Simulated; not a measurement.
Q: These are the eigenvalues of the occupied orbitals of an atom or ion with whole-number occupations (eV). Calculated with a radial shooting solver on a logarithmic mesh with Libxc functionals: scalar-relativistic Kohn-Sham, exchange-only LDA, spin-polarised, spherical densities, point nucleus.

1s down: -108522.1
1s up: -108522.1
2s up: -21236.86
2s down: -21236.39
2p up: -18068.71
2p down: -18068.30
3s up: -6388.029
3s down: -6380.068
3p up: -5499.327
3p down: -5491.064
3d up: -4695.440
3d down: -4688.927
4s up: -2569.419
4s down: -2558.335
4p up: -2261.141
4p down: -2250.749
4d up: -1948.898
4d down: -1938.602
4f up: -1635.619

Which element is it, and in what charge state? The configuration may be excited. Open shells, if any, are filled with parallel spins first.

A: Z = 89, actinium, charge +38: Ac38+ in [Kr] 4d10 4f5. The list shows which subshells hold electrons but not how many an open one holds; the 1s level, -3988.1 hartree, gives Z - s = 89.3 by -(Z - s)^2/2, which with screening and relativity narrows Z to a few neighbours, and the depths of the outer levels then fix element, charge and occupations together.

Timing: the calculation behind this needed 0.23 s of wall time on one thread (processor not recorded).
